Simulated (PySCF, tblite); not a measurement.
Parent: `[CH3:1][c:2]1[cH:3][p:4][cH:5][s:6]1`, C4H5PS.

Structures optimised with GFN2-xTB, isolated species. One conformer each, not checked by frequencies here.

```json
{"coordinate of the parent": "C1–C2", "value": "1.491 Å"}
{"coordinate of the parent": "C2–C3", "value": "1.354 Å"}
{"coordinate of the parent": "C3–P4", "value": "1.767 Å"}
{"coordinate of the parent": "P4–C5", "value": "1.702 Å"}
{"coordinate of the parent": "C5–S6", "value": "1.714 Å"}
{"coordinate of the parent": "C2–S6", "value": "1.732 Å"}
{"coordinate of the parent": "C1–C2–C3", "value": "126.5°"}
{"coordinate of the parent": "C1–C2–S6", "value": "118.2°"}
{"coordinate of the parent": "C3–C2–S6", "value": "115.3°"}
{"coordinate of the parent": "C2–C3–P4", "value": "118.5°"}
{"coordinate of the parent": "C3–P4–C5", "value": "92.6°"}
{"coordinate of the parent": "P4–C5–S6", "value": "118.6°"}
{"coordinate of the parent": "C2–S6–C5", "value": "95.1°"}
```

Task: How does the shared frame change in `[CH3:1][c:2]1[cH:3][p:4][c:5]([C:6]#[N:7])[s:8]1`, C5H4NPS? Atoms pair as C1 = C1, C2 = C2, C3 = C3, P4 = P4, C5 = C5, S6 = S8 (parent first).

Result: 
```
  parent  relative  value in the relative  change
   C1–C2     C1–C2                1.490 Å  -0.001
   C2–C3     C2–C3                1.358 Å  +0.004
   C3–P4     C3–P4                1.760 Å  -0.007
   P4–C5     P4–C5                1.727 Å  +0.025
   C5–S6     C5–S8                1.738 Å  +0.024
   C2–S6     C2–S8                1.728 Å  -0.004
C1–C2–C3  C1–C2–C3                 125.9°    -0.6
C1–C2–S6  C1–C2–S8                 118.2°     0.0
C3–C2–S6  C3–C2–S8                 115.9°    +0.6
C2–C3–P4  C2–C3–P4                 119.1°    +0.6
C3–P4–C5  C3–P4–C5                  92.5°    -0.1
P4–C5–S6  P4–C5–S8                 117.8°    -0.8
C2–S6–C5  C2–S8–C5                  94.8°    -0.3
```

Of the parent's bonds, P4–C5 and C5–S6 change most and about equally (+0.024 to +0.025 Å). Bonds of the relative outside the shared frame: C5–C6 1.393, C6≡N7 1.149 Å. Point group Cs → Cs.

Task: How does the shared frame change in `[CH3:1][CH2:2][c:3]1[cH:4][p:5][cH:6][s:7]1` with C1–C2–C3–C4 -103°, C5H7PS? Atoms pair as C1 = C2, C2 = C3, C3 = C4, P4 = P5, C5 = C6, S6 = S7 (parent first).

Result: 
| parent | relative | value in the relative | change |
| --- | --- | --- | --- |
| C1–C2 | C2–C3 | 1.494 Å | +0.003 |
| C2–C3 | C3–C4 | 1.355 Å | +0.001 |
| C3–P4 | C4–P5 | 1.766 Å | -0.001 |
| P4–C5 | P5–C6 | 1.703 Å | +0.001 |
| C5–S6 | C6–S7 | 1.714 Å | 0.000 |
| C2–S6 | C3–S7 | 1.730 Å | -0.002 |
| C1–C2–C3 | C2–C3–C4 | 126.3° | -0.2 |
| C1–C2–S6 | C2–C3–S7 | 118.4° | +0.2 |
| C3–C2–S6 | C4–C3–S7 | 115.3° | 0.0 |
| C2–C3–P4 | C3–C4–P5 | 118.5° | 0.0 |
| C3–P4–C5 | C4–P5–C6 | 92.6° | 0.0 |
| P4–C5–S6 | P5–C6–S7 | 118.5° | -0.1 |
| C2–S6–C5 | C3–S7–C6 | 95.1° | 0.0 |

No shared bond changes by more than 0.004 Å. Bonds of the relative outside the shared frame: C1–C2 1.530 Å. Point group Cs → C1.

Task: How does the shared frame change in `[CH3:1][c:2]1[cH:3][p:4][c:5]([F:6])[s:7]1`, C4H4FPS? Atoms pair as C1 = C1, C2 = C2, C3 = C3, P4 = P4, C5 = C5, S6 = S7 (parent first).

Result: 
```
  parent  relative  value in the relative  change
   C1–C2     C1–C2                1.490 Å  -0.001
   C2–C3     C2–C3                1.353 Å  -0.001
   C3–P4     C3–P4                1.767 Å   0.000
   P4–C5     P4–C5                1.709 Å  +0.007
   C5–S6     C5–S7                1.730 Å  +0.016
   C2–S6     C2–S7                1.735 Å  +0.003
C1–C2–C3  C1–C2–C3                 126.3°    -0.2
C1–C2–S6  C1–C2–S7                 117.9°    -0.3
C3–C2–S6  C3–C2–S7                 115.8°    +0.5
C2–C3–P4  C2–C3–P4                 119.6°    +1.1
C3–P4–C5  C3–P4–C5                  91.1°    -1.5
P4–C5–S6  P4–C5–S7                 120.1°    +1.5
C2–S6–C5  C2–S7–C5                  93.5°    -1.6
```

Of the parent's bonds, C5–S6 changes most (+0.016 Å). Bonds of the relative outside the shared frame: C5–F6 1.339 Å. Point group Cs → Cs.

The numbers are calculated, not measured.

Time and hardware: 3 of the runs behind this (inputs of 11 to 12 atoms) took 0.1 to 25 s of wall time each, on one thread of Arm Neoverse V1 or Arm Neoverse V2 (where recorded). Some hosts were shared with other jobs.
